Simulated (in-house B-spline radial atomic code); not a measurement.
Orbital energies and mean radii along the 70-electron series, configuration [Xe] 4f14 5d2. The effective charge is n√(-2ε), a non-relativistic measure. Computed with an all-electron radial atomic-structure program (B-spline basis): Dirac-Hartree-Fock, average of the configuration, finite nuclei.

```csv
ion,Z,energy of 4d5/2 (Eh),mean radius of 4d5/2 (bohr),energy of 5p1/2 (Eh),mean radius of 5p1/2 (bohr),effective charge of 4d5/2
Pa21+,91,-43.557,0.36503,-24.88,0.6771,37.334
U22+,92,-46.061,0.35869,-26.609,0.66072,38.392
Np23+,93,-48.63,0.35256,-28.395,0.64504,39.448
Pu24+,94,-51.264,0.34663,-30.237,0.63003,40.502
Am25+,95,-53.963,0.34089,-32.136,0.61564,41.555
Cm26+,96,?,?,?,?,?
Bk27+,97,-59.554,0.32995,-36.109,0.58853,43.655
Cf28+,98,-62.446,0.32473,-38.184,0.57575,44.702
Es29+,99,-65.403,0.31966,-40.319,0.56343,45.748
Fm30+,100,-68.423,0.31475,-42.515,0.55155,46.793
Md31+,101,-71.508,0.30999,-44.773,0.54008,47.836
No32+,102,-74.656,0.30536,-47.094,0.52899,48.877
Lr33+,103,?,?,?,?,?
Rf34+,104,?,?,?,?,?
Db35+,105,-84.483,0.29226,-54.445,0.49782,51.995
```

Fill in the row of Cm26+.

energy of 4d5/2 (Eh): -56.726; mean radius of 4d5/2 (bohr): 0.33533; energy of 5p1/2 (Eh): -34.093; mean radius of 5p1/2 (bohr): 0.60182; effective charge of 4d5/2: 42.606.

Fill in the row of Lr33+.

energy of 4d5/2 (Eh): -77.868; mean radius of 4d5/2 (bohr): 0.30087; energy of 5p1/2 (Eh): -49.478; mean radius of 5p1/2 (bohr): 0.51827; effective charge of 4d5/2: 49.918.

Fill in the row of Rf34+.

energy of 4d5/2 (Eh): -81.144; mean radius of 4d5/2 (bohr): 0.29651; energy of 5p1/2 (Eh): -51.929; mean radius of 5p1/2 (bohr): 0.50788; effective charge of 4d5/2: 50.957.

How does the screening of 4d5/2 change?

Z less the effective charge goes from 53.67 at Z = 91 to 53.01 at Z = 105; as the effective charge is taken from the energy by the non-relativistic formula, relativistic binding enters this too.

Cost: 15 timed runs behind this took 0.72 to 2.4 s of wall time each (median 1.1 s), on one thread (processor not recorded).
